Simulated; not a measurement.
A set of 12 reactions (isomerisation), with CCSD(T)/CBS values in kJ/mol:

```
                                              reaction      ΔE
                      `N=C(I)O[SiH3]` → `N[Si]1(I)CO1`  -168.1
                    `C#COC(N)[SiH3]` → `CO[SiH](C)C#N`  -415.5
                                 `NC=C(O)O` → `NCOC=O`   -54.4
                               `CC/N=C\F` → `C=C(N)CF`     6.4
`FC(F)O[C@@H](F)[C@H](F)C(F)F` → `FCC(F)C(F)(F)OC(F)F`    -7.6
         `[CH3][AlH][C](=N)Cl` → `N/C(Cl)=[CH]/[AlH2]`    31.2
                    `C#COC(N)[SiH3]` → `COC1=N[SiH]1C`  -178.9
                        `[SiH3]OBC=S` → `OC1BS[SiH2]1`    66.1
`FC(F)O[C@@H](F)[C@H](F)C(F)F` → `FCC(F)(F)OCC(F)(F)F`   -37.1
                  `CC(=O)c1ccccc1` → `c1ccc2c(c1)COC2`    47.4
         `C=C[CH2][AlH][F]` → `F[CH2][Al]1[CH2][CH2]1`   365.0
                               `CC(F)CCF` → `CCC(F)CF`    11.5
```

Computed with an electronic-structure code on PBE0-D4/def2-TZVP structures; ΔE is electronic, products minus reactants. CCSD(T)/CBS adds triple-zeta CCSD(T) − MP2 to the extrapolated MP2 energy (def2 sets, frozen cores). Double bonds are as drawn, so ΔE can hold a change between cis and trans. Functionals use def2-TZVPP. B3LYP here is the variant with VWN-RPA as its local correlation; programs differ in this. def2 core potentials past Kr. For I outer-core shells are correlated without core-valence functions, which leaves a few kJ/mol of doubt a bond. Each species was taken in one conformer, which may not be the lowest. Close contacts that the SMILES don't draw, and that count in the energies: Al···F 2.09 Å in `F[CH2][Al]1[CH2][CH2]1`.

Problem. Give the mean, mean absolute and largest difference (level minus CCSD(T)/CBS, kJ/mol) for: PBE0-D4, B3LYP-D4, ωB97M-V, B2PLYP, r2SCAN, PBE0, B3LYP, HF/def2-TZVPP, MP2/def2-TZVPP, SCS-MP2/def2-TZVPP, CCSD/def2-TZVPP, SCS-MP2/def2-QZVPP, HF/CBS(def2), MP2/CBS(def2). (Best estimate.)

Solution. The calculation gave: 
```csv
level,mean,mean absolute,largest
PBE0-D4,-4.6,10.1,-39.1
B3LYP-D4,4.5,6.8,22.1
ωB97M-V,-2.1,3.9,-11.1
B2PLYP,2.9,5.2,15.0
r2SCAN,-2.8,7.2,-21.0
PBE0,-4.4,9.7,-35.4
B3LYP,5.1,8.1,22.7
HF/def2-TZVPP,5.0,14.5,43.7
MP2/def2-TZVPP,-1.9,3.7,-12.2
SCS-MP2/def2-TZVPP,1.0,6.2,-17.1
CCSD/def2-TZVPP,0.9,3.9,10.7
SCS-MP2/def2-QZVPP,0.2,4.7,-15.5
HF/CBS(def2),5.0,14.8,46.8
MP2/CBS(def2),-3.3,5.1,-15.4
```

The largest T1 diagnostic in the set is 0.015, for `[SiH3]OBC=S` (customary mark 0.02).

CCSD(T)/CBS is a level of theory with its own doubt, and the functionals carry their triple-zeta basis error, so these figures describe this set and don't rank the functionals.

Wall times of runs on species here (9 to 17 atoms): PBE0-D4/def2-TZVPP single point (22 runs), 0.9 to 12 s each on 2 to 5 threads, plus one NVIDIA H100 GPU for 5 of the runs; B97M-V/def2-TZVPP single point (19 runs), 2.3 to 14 s each on 2 to 5 threads, plus one NVIDIA H100 GPU for 5 of the runs; PBE0-D4/def2-TZVP relaxation (22 runs), 8 s to 1.7 min each on 2 to 5 threads, plus one NVIDIA H100 GPU for 5 of the runs; PBE0-D4/def2-TZVP vibrational analysis (17 runs), 45 s to 4.2 min each on 4 to 5 threads, plus one NVIDIA H100 GPU for 3 of the runs. They ran on various AMD EPYC, Arm Neoverse and Intel Xeon processors. The hosts and some GPUs were shared, so the times are rough. The program was a development build.
